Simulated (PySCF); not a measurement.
Intended: Cl$_{4}$Hf (SMILES [Cl][Hf]([Cl])([Cl])[Cl]), singlet, at a GFN2-xTB geometry (such geometries of metal compounds can be far from the true shape) (core potentials on Hf), PySCF with DF-HF/def2-SVP.

Here is a job for PySCF.
```python
from pyscf import gto, scf

mol = gto.M(
    atom='''
Hf   -0.00000000    0.00000000   -0.00000000
Cl    1,78045031   -0.57805925   -1.23717810
Cl    0.66517234    0.48418292    2.08755314
Cl   -0.98826069    1.79908379   -0.90631327
Cl   -1.45736195   -1.70520746    0.05593824
''',
    basis='def2-svp',
    ecp={'Hf': 'def2-svp'},
    verbose=4,
)

mf = scf.RHF(mol)
mf = mf.density_fit(auxbasis='def2-universal-jkfit')
mf.kernel()
```

The log (banner, timings and long lists left out):

```
cycle= 29 E= -1884.38749031155  delta_E= -0.04  |g|= 0.669  |ddm|= 0.287
  HOMO = -0.202787497766439  LUMO = -0.176282402706434  gap/eV = 0.72124
cycle= 30 E= -1884.83228694441  delta_E= -0.445  |g|= 0.237  |ddm|= 2.55
  HOMO = -0.201753898211143  LUMO = -0.175878135480125  gap/eV = 0.70412
cycle= 31 E= -1884.8331349495  delta_E= -0.000848  |g|= 0.232  |ddm|= 0.0111
  HOMO = -0.271592079680303  LUMO = -0.145575273783791  gap/eV = 3.42909
cycle= 32 E= -1884.80931399208  delta_E= 0.0238  |g|= 0.362  |ddm|= 0.211
  HOMO = -0.153162778798129  LUMO = -0.136887049509646  gap/eV = 0.44289
cycle= 33 E= -1884.34056113358  delta_E= 0.469  |g|= 0.773  |ddm|= 2.64
  HOMO = -0.171887116627067  LUMO = -0.119875220223508  gap/eV = 1.41532
cycle= 34 E= -1874.10474195122  delta_E= 10.2  |g|= 2.34  |ddm|= 3.72
  HOMO = -0.172513458047538  LUMO = -0.120454246111423  gap/eV = 1.41660
cycle= 35 E= -1874.10191906625  delta_E= 0.00282  |g|= 2.34  |ddm|= 0.00798
  HOMO = -0.180893945184092  LUMO = -0.128950101835648  gap/eV = 1.41346
cycle= 36 E= -1874.05568768515  delta_E= 0.0462  |g|= 2.37  |ddm|= 0.123
  HOMO = -0.187399269411597  LUMO = -0.134966723347514  gap/eV = 1.42676
cycle= 37 E= -1874.03240897749  delta_E= 0.0233  |g|= 2.38  |ddm|= 0.0448
  HOMO = -0.144051448833368  LUMO = -0.135960120004248  gap/eV = 0.22018
cycle= 38 E= -1874.19256180192  delta_E= -0.16  |g|= 2.29  |ddm|= 0.294
  HOMO = -0.149990005449239  LUMO = -0.12545984334535  gap/eV = 0.66750
cycle= 39 E= -1874.1747345321  delta_E= 0.0178  |g|=  2.3  |ddm|= 0.0479
  HOMO = -0.200021340378438  LUMO = -0.175716717326843  gap/eV = 0.66136
cycle= 40 E= -1884.82952608245  delta_E= -10.7  |g|= 0.253  |ddm|= 4.52
  HOMO = -0.190769436866438  LUMO = -0.17359377630169  gap/eV = 0.46737
cycle= 41 E= -1884.39746250111  delta_E= 0.432  |g|= 0.644  |ddm|= 2.57
  HOMO = -0.187609192352705  LUMO = -0.184104676680013  gap/eV = 0.09536
cycle= 42 E= -1884.83402876481  delta_E= -0.437  |g|= 0.223  |ddm|= 2.57
  HOMO = -0.158251268289875  LUMO = -0.130434672144684  gap/eV = 0.75693
cycle= 43 E= -1884.34632949638  delta_E= 0.488  |g|= 0.761  |ddm|= 2.59
  HOMO = -0.164570651731889  LUMO = -0.126313644307971  gap/eV = 1.04103
cycle= 44 E= -1884.34967990689  delta_E= -0.00335  |g|= 0.754  |ddm|= 0.0201
  HOMO = -0.161823829899595  LUMO = -0.126696555390083  gap/eV = 0.95586
cycle= 45 E= -1884.34753306254  delta_E= 0.00215  |g|= 0.759  |ddm|= 0.051
  HOMO = -0.186280584266022  LUMO = -0.133384356511922  gap/eV = 1.43938
cycle= 46 E= -1884.36092405662  delta_E= -0.0134  |g|= 0.73  |ddm|= 0.085
  HOMO = -0.202804017519227  LUMO = -0.150077325870778  gap/eV = 1.43477
cycle= 47 E= -1884.37422918063  delta_E= -0.0133  |g|=  0.7  |ddm|= 0.124
  HOMO = -0.183582053096638  LUMO = -0.136774123413625  gap/eV = 1.27371
cycle= 48 E= -1884.35826406768  delta_E= 0.016  |g|= 0.735  |ddm|= 0.133
  HOMO = -0.287265390368376  LUMO = -0.135836407948361  gap/eV = 4.12059
cycle= 49 E= -1884.80124725418  delta_E= -0.443  |g|= 0.396  |ddm|= 2.61
  HOMO = -0.188647933337028  LUMO = -0.139567734390684  gap/eV = 1.33554
cycle= 50 E= -1884.35929866501  delta_E= 0.442  |g|= 0.733  |ddm|= 2.62
SCF not converged.
SCF energy = -1884.35929866501
```

Problem. Why isn't this the intended calculation, and what should change?

Solution. A coordinate of atom 2 has a decimal comma. The run doesn't converge: `SCF not converged.`. Mend: use a decimal point.
```diff
-Cl    1,78045031   -0.57805925   -1.23717810
+Cl    1.78045031   -0.57805925   -1.23717810
```
The mended run converges to -1885.21908 Eh.
